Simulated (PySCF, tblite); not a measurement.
Isomers of C5H11FO3Si. Calculated harmonic vibrations of the isolated species, GFN2-xTB (tblite), most abundant isotopes, no scaling. The method is semi-empirical: single wavenumbers can be off by several per cent or more. Modes of hydrogen on silicon can be 10 to 20 % off. One conformer each.

Electronic energies: PBE0/pcSseg-1 single points on the GFN2-xTB geometries (PySCF, gas phase).

| SMILES | electronic energy, lowest = 0 (kJ/mol) |
| --- | --- |
| CO[C@@H]1O[SiH2]O[C@]1(C)CF | 163.7 |
| CC(=O)O[SiH2]O[C@@H](C)CF | 72.8 |
| CCO[Si@H]1OC[C@@H](F)CO1 | 45.3 |
| CCC(=O)OC[Si@@H](F)OC | 0.0 |
| CCO[Si@@H](O)O[C@@H]1C[C@@H]1F | 112.0 |
| CO[C@@H]1O[SiH2]O[C@@]1(C)CF | 171.2 |

Problem. How do GFN2-xTB zero-point energies change the relative energies?

Solution. 
| SMILES | ZPE (kJ/mol) | of it from modes above 1550 cm⁻¹ | electronic (kJ/mol) | with ZPE, lowest = 0 (kJ/mol) | lowest mode (cm⁻¹) | rings |
| --- | --- | --- | --- | --- | --- | --- |
| CCC(=O)OC[Si@@H](F)OC | 419.3 | 204.2 | 0.0 | 0.0 | 9i | 0 |
| CCO[Si@H]1OC[C@@H](F)CO1 | 426.0 | 190.6 | 45.3 | 51.9 | 19 | 1 |
| CC(=O)O[SiH2]O[C@@H](C)CF | 410.9 | 200.9 | 72.8 | 64.4 | 27 | 0 |
| CCO[Si@@H](O)O[C@@H]1C[C@@H]1F | 419.3 | 198.5 | 112.0 | 112.0 | 32 | 1 |
| CO[C@@H]1O[SiH2]O[C@]1(C)CF | 416.7 | 188.8 | 163.7 | 161.0 | 58 | 1 |
| CO[C@@H]1O[SiH2]O[C@@]1(C)CF | 416.3 | 188.6 | 171.2 | 168.1 | 44 | 1 |

The zero-point energies span 15.1 kJ/mol, from `CC(=O)O[SiH2]O[C@@H](C)CF` to `CCO[Si@H]1OC[C@@H](F)CO1`. Slightly imaginary modes are left out of the zero-point energy: `CCC(=O)OC[Si@@H](F)OC` 9.4i cm⁻¹. The order is unchanged.

Problem. And how do the electronic energies of GFN2-xTB itself compare?

Solution. `CCC(=O)OC[Si@@H](F)OC` 66.9; `CCO[Si@H]1OC[C@@H](F)CO1` 0.0; `CC(=O)O[SiH2]O[C@@H](C)CF` 70.9; `CCO[Si@@H](O)O[C@@H]1C[C@@H]1F` 73.8; `CO[C@@H]1O[SiH2]O[C@]1(C)CF` 88.0; `CO[C@@H]1O[SiH2]O[C@@]1(C)CF` 94.0 kJ/mol, lowest = 0. Against the energies above, taken from the same isomer `CCC(=O)OC[Si@@H](F)OC`, the largest difference is 144.1 kJ/mol.

Problem. What do entropy and thermal enthalpy add at 298.15 K and 1 bar (rigid rotor, harmonic oscillator, one conformer each)?

Solution. 
| SMILES | point group | symmetry number | S (J/(mol K)) | H − H(0) (kJ/mol) | ZPE + H − H(0) − TS (kJ/mol) |
| --- | --- | --- | --- | --- | --- |
| CC(=O)O[SiH2]O[C@@H](C)CF | C1 | 1 | 495.5 | 37.39 | 300.5 |
| CCO[Si@@H](O)O[C@@H]1C[C@@H]1F | C1 | 1 | 466.9 | 34.90 | 315.0 |
| CO[C@@H]1O[SiH2]O[C@]1(C)CF | C1 | 1 | 439.4 | 32.79 | 318.5 |
| CO[C@@H]1O[SiH2]O[C@@]1(C)CF | C1 | 1 | 443.4 | 33.13 | 317.2 |

Not tabulated: `CCC(=O)OC[Si@@H](F)OC` (lowest mode only 9i cm⁻¹); `CCO[Si@H]1OC[C@@H](F)CO1` (lowest mode only 19 cm⁻¹).

Wall times with 21 atoms in the input: PBE0/pcSseg-1 NMR shielding in PySCF (6 runs), 89 s to 1.9 min each. They ran on one thread of Arm Neoverse N1. Each time covers all that its run computed. The hosts were shared, so the times are rough.
